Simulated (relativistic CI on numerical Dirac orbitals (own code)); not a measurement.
**Forbidden lines of Lr LIV**

Computed by Dirac-Coulomb-Breit CI, KLI orbitals optimised for each configuration, QED by a radiative potential, unscaled Slater integrals (own radial code, finite nucleus).

Configuration list (outside the closed core [Ar] 3d10): 4s²4p⁶4d¹⁰4f⁴, 4s²4p⁶4d⁹4f⁵, 4s²4p⁶4d¹⁰4f³5s, 4s²4p⁵4d¹⁰4f⁵, 4s²4p⁶4d¹⁰4f³5p, 4s²4p⁶4d¹⁰4f²5s², 4s4p⁶4d¹⁰4f⁵, 4s²4p⁶4d⁹4f⁴5s, 4s²4p⁶4d¹⁰4f²5s5p, 4s²4p⁶4d¹⁰4f³5d, 4s²4p⁶4d⁹4f³5s², 4s²4p⁶4d¹⁰4f²5p², 4s²4p⁶4d¹⁰4f²5s5d, 4s²4p⁶4d¹⁰4f³5f, 4p⁶4d¹⁰4f⁶, 4s²4p⁶4d¹⁰4f²5p5d, 4s²4p⁶4d¹⁰4f³5g, 4s²4p⁶4d¹⁰4f³6s, 4s²4p⁵4d¹⁰4f³5s², 4s²4p⁶4d¹⁰4f³6d. Levels of other configurations are missing.

```
λ vac (nm)                   Lower                   Upper  Type   A (s⁻¹)  log gf
    37.576   4s²4p⁶4d¹⁰4f⁴ ⁵I5 [4]  4s²4p⁶4d¹⁰4f⁴ ³G5 [26]    M1  6.75e+04   -4.80
    38.046   4s²4p⁶4d¹⁰4f⁴ ⁵I5 [4]  4s²4p⁶4d¹⁰4f⁴ ³H4 [25]    M1  7.80e+04   -4.82
    38.468   4s²4p⁶4d¹⁰4f⁴ ³K6 [7]  4s²4p⁶4d¹⁰4f⁴ ³H5 [35]    M1  5.85e+04   -4.85
    40.756   4s²4p⁶4d¹⁰4f⁴ ³H4 [1]   4s²4p⁶4d¹⁰4f⁴ ³G3 [9]    M1  6.57e+04   -4.94
    42.100   4s²4p⁶4d¹⁰4f⁴ ³L7 [8]  4s²4p⁶4d¹⁰4f⁴ ³L8 [32]    M1  7.21e+04   -4.49
    42.769   4s²4p⁶4d¹⁰4f⁴ ⁵I4 [5]  4s²4p⁶4d¹⁰4f⁴ ³G5 [26]    M1  2.01e+05   -4.22
    43.379   4s²4p⁶4d¹⁰4f⁴ ⁵I4 [5]  4s²4p⁶4d¹⁰4f⁴ ³H4 [25]    M1  2.51e+05   -4.20
    43.937  4s²4p⁶4d¹⁰4f⁴ ³M8 [10]  4s²4p⁶4d¹⁰4f⁴ ³M9 [30]    M1  1.48e+05   -4.09
    44.240   4s²4p⁶4d¹⁰4f⁴ ⁵F1 [6]  4s²4p⁶4d¹⁰4f⁴ ⁵F2 [27]    M1  2.09e+05   -4.51
    46.099   4s²4p⁶4d¹⁰4f⁴ ³H4 [1]   4s²4p⁶4d¹⁰4f⁴ ⁵I4 [5]    M1  1.80e+05   -4.29
    46.326   4s²4p⁶4d¹⁰4f⁴ ⁵I5 [4]  4s²4p⁶4d¹⁰4f⁴ ⁵I6 [19]    M1  3.79e+05   -3.80
    47.500  4s²4p⁶4d¹⁰4f⁴ ⁵G2 [11]  4s²4p⁶4d¹⁰4f⁴ ³G3 [28]    M1  1.79e+05   -4.37
    49.485   4s²4p⁶4d¹⁰4f⁴ ³G3 [9]  4s²4p⁶4d¹⁰4f⁴ ³H4 [25]    M1  9.55e+04   -4.50
    49.706   4s²4p⁶4d¹⁰4f⁴ ³F2 [2]  4s²4p⁶4d¹⁰4f⁴ ⁵G3 [12]    M1  2.19e+05   -4.25
    50.592   4s²4p⁶4d¹⁰4f⁴ ³L7 [8]  4s²4p⁶4d¹⁰4f⁴ ³M8 [24]    M1  6.25e+04   -4.39
    51.658   4s²4p⁶4d¹⁰4f⁴ ³K6 [7]  4s²4p⁶4d¹⁰4f⁴ ⁵I7 [23]    M1  1.35e+05   -4.09
    51.671   4s²4p⁶4d¹⁰4f⁴ ³F2 [2]  4s²4p⁶4d¹⁰4f⁴ ⁵G2 [11]    M1  9.67e+04   -4.71
    52.019  4s²4p⁶4d¹⁰4f⁴ ³M8 [10]  4s²4p⁶4d¹⁰4f⁴ ³M8 [24]    M1  1.35e+05   -4.03
    53.933   4s²4p⁶4d¹⁰4f⁴ ³L7 [8]  4s²4p⁶4d¹⁰4f⁴ ⁵I7 [23]    M1  8.43e+04   -4.26
    54.168   4s²4p⁶4d¹⁰4f⁴ ³H4 [1]   4s²4p⁶4d¹⁰4f⁴ ⁵I5 [4]    M1  2.24e+05   -3.96
```

Terms are leading LS components. Brackets give the number of a level in order of energy, since labels repeat. The list gives strong lines, with weight on those to low levels, among the lowest 400 of 9864 levels, so that lines to higher ones, which can be the strongest, are missing. Levels whose partners in the same complex of configurations lie outside the list can be far off, and so can their lines. Rates are taken at the computed energies, electric ones in the length gauge.

At this charge energies of transitions that change n are usually good to better than 1 %, and those within a shell (Δn = 0) to a few per cent.

LS names give the leading component of a level, which can be under half, so a name can repeat, a term be missing and a line seem to break the LS rules.

Run time: the calculation behind this took 12 s of wall time on one thread (processor not recorded).
